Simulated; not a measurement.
`BBC[SiH3]` + `[NH2][Al]([NH2])[OH]` → `BBN` + `[NH2][Al]([OH])[CH2][SiH3]`  (redistribution)

Calculated with an electronic-structure code (gas phase, PBE0-D4/def2-TZVP geometries, no zero-point term in ΔE). CCSD(T)/CBS adds triple-zeta CCSD(T) − MP2 to the extrapolated MP2 energy (def2 sets, frozen cores). This one scheme is used for every species. DFT in def2-TZVPP. HSE06 is defined as in plane-wave codes. One conformer a species, not always the lowest.

CCSD(T)/CBS gives -9.7 kcal/mol.

(1) Another level gave -9.8 kcal/mol. Which?
A. HF/def2-TZVPP
B. HSE06/def2-TZVPP
C. LDA (SPW92)/def2-TZVPP
D. r2SCAN-D4/def2-TZVPP

(2) What do rigid-rotor, harmonic-oscillator terms from PBE0-D4/def2-TZVP frequencies (298.15 K, 1 bar) make of the CCSD(T)/CBS value? (Estimate.)

Largest T1 diagnostic among the species: 0.013.

Answers

(1) D. r2SCAN-D4 -9.8, HSE06 -11.1, HF/def2-TZVPP -8.7, LDA (SPW92) -12.4 kcal/mol.

(2) The program gave: ΔZPE = +1.4 kcal/mol, ΔH = -8.6 kcal/mol, ΔS = -11 J/(mol·K), ΔG = -7.9 kcal/mol. Modes under 50 cm⁻¹ make the entropy rough.

Leaving LDA and LC-ωPBE aside and taking each functional with its dispersion term where it has one, the values, not all of them listed here, spread over 1.9 kcal/mol, from PBE-D4 to B97M-V. LDA lies −0.8 kcal/mol from PBE without D4. From BLYP to BHLYP (50 % exact exchange), in def2-TZVPP and without D4, ΔE moves by +1.0 kcal/mol.

CCSD(T)/CBS has its own doubt, a few kJ/mol and more with outer-core shells, so smaller differences from it don't rank the levels.

Wall-clock times of runs on species here (8 to 13 atoms): PBE-D4/def2-TZVPP single point (4 runs), 1.7 to 4.3 s each; PBE0-D4/def2-TZVPP single point (4 runs), 1.9 to 4.3 s each; PBE0-D4/def2-TZVP relaxation (4 runs), 13 to 43 s each; PBE0-D4/def2-TZVP vibrational analysis (4 runs), 49 s to 3.5 min each. They ran on 2 to 4 threads of Arm Neoverse V1 (where recorded). Some hosts were shared, so the times are rough. The program was a development build.
